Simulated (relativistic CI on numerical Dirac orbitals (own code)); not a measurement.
# Level scheme of Sg¹⁰²⁺

Method of calculation: Dirac-Coulomb-Breit CI, orbitals from a KLI potential per configuration, a model potential for QED, unscaled Slater integrals (own radial code, finite nucleus).

Configurations in the expansion (outside the closed core 1s2): 2s2, 2s 2p, 2p2, 2p 3s, 2p 3p, 2s 3s, 2s 3p, 2s 3d, 2s 4s, 2s 4p, 2s 4d, 2s 4f, 2s 5s, 2s 5p, 3s2, 2s 5d, 2s 5f, 2s 5g, 3s 3p, 3p2. Levels of other configurations are missing.

```tsv
No.	Configuration	Term	J	E (Ry)	%	Next component (%)	jj configuration (%)
1	2s2	1S	0	0.00	99	1 2p2 3P	closed (99)
2	2s 2p	3P°	0	23.33	100		2s 2p1/2 (100)
3	2s 2p	3P°	1	26.32	68	32 1P°	2s 2p1/2 (100)
4	2p2	3P	0	64.58	66	32 1S	2p1/2^2 (99)
5	2s 2p	3P°	2	649.31	100		2s 2p3/2 (100)
6	2s 2p	1P°	1	660.63	68	32 3P°	2s 2p3/2 (100)
7	2p2	3P	1	684.02	100		2p1/2 2p3/2 (100)
8	2p2	1D	2	684.85	66	34 3P	2p1/2 2p3/2 (100)
9	2p2	3P	2	1313.24	66	34 1D	2p3/2^2 (100)
10	2p2	1S	0	1321.66	67	33 3P	2p3/2^2 (100)
11	2s 3s	3S	1	1985.65	100		2s 3s (100)
12	2s 3s	1S	0	1990.93	99	1 2p 3p 3P	2s 3s (99)
13	2s 3p	3P°	1	1995.57	66	33 1P°	2s 3p1/2 (99)
14	2s 3p	3P°	0	1996.14	100		2s 3p1/2 (100)
15	2p 3s	3P°	0	2013.40	100		2p1/2 3s (100)
16	2p 3s	3P°	1	2013.62	66	33 1P°	2p1/2 3s (99)
17	2p 3p	3D	1	2018.32	74	22 1P	2p1/2 3p1/2 (100)
18	2p 3p	3P	0	2027.07	66	33 1S	2p1/2 3p1/2 (99)
19	2s 3p	3P°	2	2182.02	100		2s 3p3/2 (100)
20	2s 3p	1P°	1	2182.98	67	33 3P°	2s 3p3/2 (100)
21	2s 3d	3D	1	2185.45	100		2s 3d3/2 (100)
22	2s 3d	3D	2	2185.61	62	37 1D	2s 3d3/2 (100)
23	2p 3p	3D	2	2207.89	50	33 1D	2p1/2 3p3/2 (99)
24	2p 3p	3P	1	2208.13	50	30 3S	2p1/2 3p3/2 (100)
25	2s 3d	3D	3	2226.34	100		2s 3d5/2 (100)
26	2s 3d	1D	2	2228.18	62	38 3D	2s 3d5/2 (100)
27	2p 3s	3P°	2	2645.68	100		2p3/2 3s (100)
28	2p 3s	1P°	1	2646.77	66	33 3P°	2p3/2 3s (98)
29	2s 4s	3S	1	2648.33	97	1 2p 3p 3P	2s 4s (97)
30	2s 4s	1S	0	2650.33	100		2s 4s (100)
31	2s 4p	3P°	1	2652.37	66	32 1P°	2s 4p1/2 (98)
32	2s 4p	3P°	0	2652.44	100		2s 4p1/2 (100)
33	2p 3p	3D	2	2653.91	49	33 1D	2p3/2 3p1/2 (100)
34	2p 3p	3P	1	2654.23	49	28 3S	2p3/2 3p1/2 (97)
35	2s 4p	3P°	2	2729.34	100		2s 4p3/2 (100)
36	2s 4p	1P°	1	2729.68	67	33 3P°	2s 4p3/2 (100)
37	2s 4d	3D	1	2730.66	100		2s 4d3/2 (100)
38	2s 4d	3D	2	2730.75	62	38 1D	2s 4d3/2 (100)
39	2s 4d	3D	3	2748.17	100		2s 4d5/2 (100)
40	2s 4d	1D	2	2748.84	62	38 3D	2s 4d5/2 (100)
41	2s 4f	3F°	3	2748.91	58	42 1F°	2s 4f5/2 (100)
42	2s 4f	3F°	2	2749.04	100		2s 4f5/2 (100)
43	2s 4f	3F°	4	2757.08	100		2s 4f7/2 (100)
44	2s 4f	1F°	3	2757.26	58	42 3F°	2s 4f7/2 (100)
45	2p 3p	3D	3	2838.66	100		2p3/2 3p3/2 (100)
46	2p 3p	1P	1	2838.86	55	37 3S	2p3/2 3p3/2 (100)
47	2p 3p	3P	2	2842.62	66	34 1D	2p3/2 3p3/2 (100)
48	2p 3p	1S	0	2846.27	67	33 3P	2p3/2 3p3/2 (100)
49	2s 5s	3S	1	2942.13	100		2s 5s (100)
50	2s 5s	1S	0	2943.01	100		2s 5s (100)
51	2s 5p	3P°	1	2943.95	67	33 1P°	2s 5p1/2 (100)
52	2s 5p	3P°	0	2944.04	100		2s 5p1/2 (100)
53	2s 5p	3P°	2	2982.68	100		2s 5p3/2 (100)
54	2s 5p	1P°	1	2982.83	67	33 3P°	2s 5p3/2 (100)
55	2s 5d	3D	1	2983.34	100		2s 5d3/2 (100)
56	2s 5d	3D	2	2983.38	62	38 1D	2s 5d3/2 (100)
57	2s 5d	3D	3	2992.32	100		2s 5d5/2 (100)
58	2s 5d	1D	2	2992.65	62	38 3D	2s 5d5/2 (100)
59	2s 5f	3F°	3	2992.69	58	42 1F°	2s 5f5/2 (100)
60	2s 5f	3F°	2	2992.75	100		2s 5f5/2 (100)
61	2s 5f	3F°	4	2996.90	100		2s 5f7/2 (100)
62	2s 5g	3G	4	2996.95	56	44 1G	2s 5g7/2 (100)
63	2s 5g	3G	3	2997.00	100		2s 5g7/2 (100)
64	2s 5f	1F°	3	2997.00	58	42 3F°	2s 5f7/2 (100)
65	2s 5g	3G	5	2999.42	100		2s 5g9/2 (100)
66	2s 5g	1G	4	2999.46	56	44 3G	2s 5g9/2 (100)
```

Energies count from the lowest computed level; ° marks odd parity. Filled j subshells are mostly left out of the jj labels.

The mean weight of the leading LS term, summed over parents, in these 66 levels is 80 %, and that of the leading jj configuration (from the same eigenvectors) 100 %, so jj coupling describes them better and the LS labels are nominal.

At this charge energies of transitions that change n are usually good to better than 1 %, and those within a shell (Δn = 0) to a few per cent.

LS names give the leading component of a level, which can be under half, so a name can repeat, a term be missing and a line seem to break the LS rules.

Run time: the run behind this took 1.2 s (wall time) on one thread (processor not recorded).
